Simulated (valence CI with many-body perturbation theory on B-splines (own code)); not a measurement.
## Forbidden lines of Ac XVII

Calculated by configuration interaction combined with many-body perturbation theory (CI+MBPT): five valence electrons over a frozen Dirac-Fock core [Xe] 4f14, a basis of 7 s, 7 p, 8 d, 6 f, 4 g, 1 h functions for each j, with the one-electron correlation potential Σ1, the two-electron term Σ2, the three-electron term Σ3, Breit, model QED; selected CI, second order for the rest (own B-spline code, finite nucleus).

No measured spectrum was set against this ion. As an estimate, terms of the open shell hold to 2 to 4 % of their energy, and close levels can change places. Among the levels kept, up to 290 cm⁻¹ of a level comes from second order outside the variational space, and about a tenth of that is noise between levels of different J, which matters for small intervals. The list stops below the first excitations out of the core. Only levels of the ground parity were solved; by the run's estimate the other parity begins above the list, which can be wrong where configurations are misplaced.

Lines 51 to 100 of 120 in falling wavelength, among levels below 544560 cm⁻¹, chosen from the decays that carry over 1 % of a level's rate. Wavelengths and rates use the calculated energies, so an error of 2000 cm⁻¹ moves a line at 1645 Å by 3.3 % and its rate by three times that or more. Electric multipoles are in the length gauge, E1 and E2 with the static RPA response of the core. S is in atomic units (e²a₀⁴ for E2 and M2, e²a₀⁶ for E3), for M1 in squared Bohr magnetons. Weak lines are less certain than strong ones. Lines between different terms over intervals too small for the method are left out, as are lines whose strength nearly cancels.

Levels are named by their leading jj configuration (3d3/2^4 stands for four electrons in 3d with j = 3/2), which in mixed levels can hold well under half, so a name can repeat and another be missing. Letters in brackets count levels of one name in rising energy.

```csv
λ vac (Å),Upper,Lower,Type,A (s⁻¹),S (a.u.)
1645,(5d3/2^2 5d5/2^3) J=5/2 [a],(5d3/2^3 5d5/2^2) J=5/2 [a],M1,6.74e+03,6.68e+00
1643,(5d3/2^2 5d5/2^3) J=3/2 [c],(5d3/2^2 5d5/2^3) J=3/2 [a],M1,2.59e+02,1.71e-01
1639,(5d3/2^3 5d5/2^2) J=3/2 [b],(5d3/2^3 5d5/2^2) J=5/2 [a],M1,1.60e+02,1.04e-01
1606,(5d3/2^3 5d5/2^2) J=3/2 [a],(5d3/2^4 5d5/2) J=5/2,M1,4.29e+03,2.64e+00
1606,(5d3/2^2 5d5/2^3) J=5/2 [d],(5d3/2^2 5d5/2^3) J=5/2 [b],M1,6.92e+02,6.38e-01
1593,(5d3/2^2 5d5/2^3) J=3/2 [a],(5d3/2^3 5d5/2^2) J=3/2 [a],M1,3.65e+03,2.19e+00
1556,(5d3/2^2 5d5/2^3) J=5/2 [d],(5d3/2^2 5d5/2^3) J=3/2 [a],M1,1.22e+02,1.02e-01
1544,(5d3/2^2 5d5/2^3) J=5/2 [b],(5d3/2^3 5d5/2^2) J=3/2 [a],M1,6.04e+02,4.95e-01
1537,(5d3/2^2 5d5/2^3) J=3/2 [c],(5d3/2^2 5d5/2^3) J=1/2 [a],M1,2.84e+02,1.53e-01
1510,(5d3/2^2 5d5/2^3) J=7/2 [b],(5d3/2^3 5d5/2^2) J=5/2 [b],M1,6.96e+01,7.11e-02
1500,(5d3/2^2 5d5/2^3) J=5/2 [b],(5d3/2^3 5d5/2^2) J=7/2 [a],M1,1.22e+03,9.17e-01
1490,(5d3/2^2 5d5/2^3) J=9/2 [b],(5d3/2^3 5d5/2^2) J=9/2,M1,3.33e+03,4.09e+00
1475,(5d3/2 5d5/2^4) J=7/2 [a],(5d3/2^2 5d5/2^3) J=9/2 [a],M1,3.30e+03,3.15e+00
1471,(5d3/2^2 5d5/2^3) J=5/2 [c],(5d3/2^3 5d5/2^2) J=5/2 [b],M1,7.41e+01,5.25e-02
1465,(5d3/2^2 5d5/2^3) J=3/2 [b],(5d3/2^3 5d5/2^2) J=1/2,M1,4.61e+02,2.15e-01
1441,(5d3/2^2 5d5/2^3) J=7/2 [b],(5d3/2^3 5d5/2^2) J=9/2,M1,8.51e+02,7.55e-01
1429,(5d3/2^2 5d5/2^3) J=7/2 [c],(5d3/2^3 5d5/2^2) J=7/2 [b],M1,1.28e+03,1.11e+00
1428,(5d3/2^3 5d5/2^2) J=9/2,(5d3/2^4 5d5/2) J=5/2,E2,1.70e+00,8.98e-02
1422,(5d3/2 5d5/2^4) J=5/2 [a],(5d3/2^2 5d5/2^3) J=5/2 [a],M1,9.04e+03,5.79e+00
1403,(5d3/2^2 5d5/2^3) J=7/2 [a],(5d3/2^3 5d5/2^2) J=5/2 [a],M1,8.02e+02,6.57e-01
1398,(5d3/2^2 5d5/2^3) J=3/2 [b],(5d3/2^3 5d5/2^2) J=5/2 [b],M1,7.08e+02,2.87e-01
1380,(5d3/2^2 5d5/2^3) J=9/2 [b],(5d3/2^3 5d5/2^2) J=11/2,M1,1.12e+03,1.09e+00
1366,(5d3/2^3 5d5/2^2) J=5/2 [b],(5d3/2^4 5d5/2) J=5/2,M1,3.73e+01,2.11e-02
1366,(5d3/2^3 5d5/2^2) J=5/2 [b],(5d3/2^4 5d5/2) J=5/2,E2,1.11e+01,2.82e-01
1362,(5d3/2 5d5/2^4) J=7/2 [a],(5d3/2^2 5d5/2^3) J=7/2 [a],M1,2.90e+03,2.17e+00
1342,(5d3/2^2 5d5/2^3) J=1/2 [b],(5d3/2^3 5d5/2^2) J=1/2,M1,1.72e+03,3.07e-01
1307,(5d3/2^3 5d5/2^2) J=1/2,(5d3/2^4 5d5/2) J=5/2,E2,4.05e+00,2.76e-02
1302,(5d3/2^2 5d5/2^3) J=9/2 [b],(5d3/2^3 5d5/2^2) J=7/2 [a],M1,1.07e+03,8.74e-01
1300,(5d3/2^2 5d5/2^3) J=5/2 [d],(5d3/2^2 5d5/2^3) J=7/2 [a],M1,1.24e+02,6.07e-02
1267,(5d3/2^2 5d5/2^3) J=7/2 [c],(5d3/2^3 5d5/2^2) J=5/2 [b],M1,6.74e+02,4.06e-01
1267,(5d3/2^2 5d5/2^3) J=5/2 [c],(5d3/2^3 5d5/2^2) J=3/2 [a],M1,9.10e+02,4.11e-01
1264,(5d3/2^2 5d5/2^3) J=7/2 [b],(5d3/2^3 5d5/2^2) J=7/2 [a],M1,5.43e+01,3.26e-02
1237,(5d3/2^2 5d5/2^3) J=5/2 [c],(5d3/2^3 5d5/2^2) J=7/2 [a],M1,2.41e+03,1.02e+00
1220,(5d3/2^2 5d5/2^3) J=9/2 [c],(5d3/2^3 5d5/2^2) J=7/2 [b],M1,1.35e+03,9.09e-01
1218,(5d3/2^2 5d5/2^3) J=7/2 [c],(5d3/2^3 5d5/2^2) J=9/2,M1,1.39e+03,7.46e-01
1217,(5d3/2^3 5d5/2^2) J=7/2 [b],(5d3/2^4 5d5/2) J=5/2,M1,1.16e+02,6.20e-02
1212,(5d3/2^2 5d5/2^3) J=3/2 [b],(5d3/2^3 5d5/2^2) J=3/2 [a],M1,8.96e+02,2.37e-01
1193,(5d3/2^2 5d5/2^3) J=3/2 [c],(5d3/2^3 5d5/2^2) J=3/2 [b],M1,6.58e+02,1.66e-01
1191,(5d3/2 5d5/2^4) J=7/2 [a],(5d3/2^2 5d5/2^3) J=5/2 [a],M1,3.83e+02,1.92e-01
1191,(5d3/2^2 5d5/2^3) J=3/2 [a],(5d3/2^3 5d5/2^2) J=5/2 [a],M1,2.88e+03,7.21e-01
1190,(5d3/2^2 5d5/2^3) J=3/2 [c],(5d3/2^2 5d5/2^3) J=5/2 [a],M1,1.94e+02,4.84e-02
1146,(5d3/2^2 5d5/2^3) J=5/2 [d],(5d3/2^3 5d5/2^2) J=3/2 [b],M1,1.20e+03,4.04e-01
1143,(5d3/2^2 5d5/2^3) J=5/2 [d],(5d3/2^2 5d5/2^3) J=5/2 [a],M1,1.01e+03,3.37e-01
1126,(5d3/2^2 5d5/2^3) J=1/2 [b],(5d3/2^3 5d5/2^2) J=3/2 [a],M1,3.13e+03,3.31e-01
1016,(5d3/2^2 5d5/2^3) J=7/2 [b],(5d3/2^3 5d5/2^2) J=5/2 [a],M1,2.34e+01,7.27e-03
1011,(5d3/2 5d5/2^4) J=5/2 [a],(5d3/2^3 5d5/2^2) J=5/2 [b],M1,9.26e+02,2.13e-01
1005,(5d3/2^2 5d5/2^3) J=9/2 [c],(5d3/2^3 5d5/2^2) J=11/2,M1,3.97e+02,1.50e-01
998.5,(5d3/2^2 5d5/2^3) J=5/2 [c],(5d3/2^3 5d5/2^2) J=5/2 [a],M1,7.77e+01,1.72e-02
982.2,(5d3/2^2 5d5/2^3) J=5/2 [a],(5d3/2^4 5d5/2) J=5/2,M1,2.49e+02,5.24e-02
980.0,(5d3/2^3 5d5/2^2) J=3/2 [b],(5d3/2^4 5d5/2) J=5/2,M1,5.01e+02,6.99e-02
```

The run behind this needed 9.2 min (wall time) on one thread of Arm Neoverse V1. The host was shared with other jobs.
